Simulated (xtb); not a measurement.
xtb input (GFN2-xTB):

```bash
xtb mol.xyz --gfn 2 --sp --chrg 0 --uhf 1
```
mol.xyz:
```
2

Si    -0.00000000    -0.00000000    -1.14275119
Cl     0.00000000     0.00000000     0.94108922
```

Output:

```
-----------------------------------------------------------
     |                   =====================                   |
     |                           x T B                           |
     |                   =====================                   |
     |                         S. Grimme                         |
     |          Mulliken Center for Theoretical Chemistry        |
     |                    University of Bonn                     |
      -----------------------------------------------------------

   xtb is free software: you can redistribute it and/or modify it under
   the terms of the GNU Lesser General Public License as published by
   the Free Software Foundation, either version 3 of the License, or
   (at your option) any later version.

   xtb is distributed in the hope that it will be useful,
   but WITHOUT ANY WARRANTY; without even the implied warranty of
   MERCHANTABILITY or FITNESS FOR A PARTICULAR PURPOSE.  See the
   GNU Lesser General Public License for more details.

   Cite this work as:
   * C. Bannwarth, E. Caldeweyher, S. Ehlert, A. Hansen, P. Pracht,
     J. Seibert, S. Spicher, S. Grimme, WIREs Comput. Mol. Sci., 2020, 11,
     e01493. DOI: 10.1002/wcms.1493

   for GFN2-xTB:
   * C. Bannwarth, S. Ehlert and S. Grimme., J. Chem. Theory Comput., 2019,
     15, 1652-1671. DOI: 10.1021/acs.jctc.8b01176
   for GFN1-xTB:
   * S. Grimme, C. Bannwarth, P. Shushkov, J. Chem. Theory Comput., 2017,
     13, 1989-2009. DOI: 10.1021/acs.jctc.7b00118
   for GFN0-xTB:
   * P. Pracht, E. Caldeweyher, S. Ehlert, S. Grimme, ChemRxiv, 2019, preprint.
     DOI: 10.26434/chemrxiv.8326202.v1
   for GFN-FF:
   * S. Spicher and S. Grimme, Angew. Chem. Int. Ed., 2020, 59, 15665-15673.
     DOI: 10.1002/anie.202004239

   for ALPB and GBSA implicit solvation:
   * S. Ehlert, M. Stahn, S. Spicher, S. Grimme, J. Chem. Theory Comput.,
     2021, 17, 4250-4261. DOI: 10.1021/acs.jctc.1c00471

   for ddCOSMO and CPCM-X implicit solvation:
   * M. Stahn, S. Ehlert, S. Grimme, J. Phys. Chem. A,
     2023, XX, XXXX-XXXX. DOI: 10.1021/acs.jpca.3c04382

   for DFT-D4:
   * E. Caldeweyher, C. Bannwarth and S. Grimme, J. Chem. Phys., 2017,
     147, 034112. DOI: 10.1063/1.4993215
   * E. Caldeweyher, S. Ehlert, A. Hansen, H. Neugebauer, S. Spicher,
     C. Bannwarth and S. Grimme, J. Chem. Phys., 2019, 150, 154122.
     DOI: 10.1063/1.5090222
   * E. Caldeweyher, J.-M. Mewes, S. Ehlert and S. Grimme, Phys. Chem. Chem. Phys.
     2020, 22, 8499-8512. DOI: 10.1039/D0CP00502A

   for sTDA-xTB:
   * S. Grimme and C. Bannwarth, J. Chem. Phys., 2016, 145, 054103.
     DOI: 10.1063/1.4959605

   in the mass-spec context:
   * V. Asgeirsson, C. Bauer and S. Grimme, Chem. Sci., 2017, 8, 4879.
[...]
         4        2.0000           -0.4191452             -11.4055
         5        2.0000           -0.3887729             -10.5790
         6        0.5000           -0.2551849              -6.9439 (HOMO)
         7        0.5000           -0.2551849              -6.9439 (LUMO)
         8                         -0.1660647              -4.5189
         9                         -0.0536990              -1.4612
        10                         -0.0536990              -1.4612
        11                         -0.0085787              -0.2334
       ...                                ...                  ...
        18                          0.5041782              13.7194
      -------------------------------------------------------------
                  HL-Gap            0.0000000 Eh            0.0000 eV
             Fermi-level           -0.2885819 Eh           -7.8527 eV

 SCC (total)                   0 d,  0 h,  0 min,  0.003 sec
 SCC setup                      ...        0 min,  0.000 sec (  2.656%)
 Dispersion                     ...        0 min,  0.000 sec (  1.212%)
 classical contributions        ...        0 min,  0.000 sec (  0.485%)
 integral evaluation            ...        0 min,  0.001 sec ( 16.006%)
 iterations                     ...        0 min,  0.002 sec ( 59.641%)
 molecular gradient             ...        0 min,  0.001 sec ( 16.396%)
 printout                       ...        0 min,  0.000 sec (  2.571%)

         :::::::::::::::::::::::::::::::::::::::::::::::::::::
         ::                     SUMMARY                     ::
         :::::::::::::::::::::::::::::::::::::::::::::::::::::
         :: total energy              -6.231024464757 Eh    ::
         :: gradient norm              0.010156174363 Eh/a0 ::
         :: HOMO-LUMO gap              0.000000000851 eV    ::
         ::.................................................::
         :: SCC energy                -6.235024922376 Eh    ::
         :: -> isotropic ES            0.005423158325 Eh    ::
         :: -> anisotropic ES         -0.007072388294 Eh    ::
         :: -> anisotropic XC         -0.004212338280 Eh    ::
         :: -> dispersion             -0.000899685156 Eh    ::
         :: repulsion energy           0.004000457619 Eh    ::
         :: add. restraining           0.000000000000 Eh    ::
         :: total charge              -0.000000000000 e     ::
         :::::::::::::::::::::::::::::::::::::::::::::::::::::

           -------------------------------------------------
          |                Property Printout                |
           -------------------------------------------------

    * Orbital Energies and Occupations

         #    Occupation            Energy/Eh            Energy/eV
      -------------------------------------------------------------
         1        2.0000           -1.0358711             -28.1875
         2        2.0000           -0.5910025             -16.0820
         3        2.0000           -0.4191452             -11.4055
         4        2.0000           -0.4191452             -11.4055
         5        2.0000           -0.3887729             -10.5790
         6        0.5000           -0.2551849              -6.9439 (HOMO)
         7        0.5000           -0.2551849              -6.9439 (LUMO)
         8                         -0.1660647              -4.5189
         9                         -0.0536990              -1.4612
        10                         -0.0536990              -1.4612
        11                         -0.0085787              -0.2334
        12                         -0.0085787              -0.2334
Note: The following floating-point exceptions are signalling: IEEE_UNDERFLOW_FLAG IEEE_DENORMAL
normal termination of xtb
        13                          0.0467197               1.2713
        14                          0.0467197               1.2713
        15                          0.0500990               1.3633
        16                          0.0597475               1.6258
        17                          0.0597475               1.6258
        18                          0.5041782              13.7194
      -------------------------------------------------------------
                  HL-Gap            0.0000000 Eh            0.0000 eV
             Fermi-level           -0.2885819 Eh           -7.8527 eV

     #   Z          covCN         q      C6AA      α(0)
     1  14 Si       0.801     0.343   227.232    32.759
     2  17 Cl       0.801    -0.343   110.098    16.051

 Mol. C6AA /au·bohr⁶  :        636.653285
 Mol. C8AA /au·bohr⁸  :      37198.605657
 Mol. α(0) /au        :         48.810490

Wiberg/Mayer (AO) data.
largest (>0.10) Wiberg bond orders for each atom

 ---------------------------------------------------------------------------
     #   Z sym  total        # sym  WBO       # sym  WBO       # sym  WBO
 ---------------------------------------------------------------------------
     1  14 Si   1.090 --     2 Cl   1.090
     2  17 Cl   1.090 --     1 Si   1.090
 ---------------------------------------------------------------------------

Topologies differ in total number of bonds
Writing topology from bond orders to xtbtopo.mol

molecular dipole:
                 x           y           z       tot (Debye)
 q only:        0.000       0.000      -1.351
   full:       -0.000       0.000      -0.293       0.746
molecular quadrupole (traceless):
                xx          xy          yy          xz          yz          zz
 q only:       -0.257       0.000      -0.257       0.000       0.000       0.515
  q+dip:        0.502       0.000       0.502      -0.000       0.000      -1.003
   full:        0.740       0.000       0.740      -0.000       0.000      -1.481

           -------------------------------------------------
          | TOTAL ENERGY               -6.231024464757 Eh   |
          | GRADIENT NORM               0.010156174363 Eh/α |
          | HOMO-LUMO GAP               0.000000000851 eV   |
           -------------------------------------------------

------------------------------------------------------------------------
------------------------------------------------------------------------
 total:
 SCF:
```
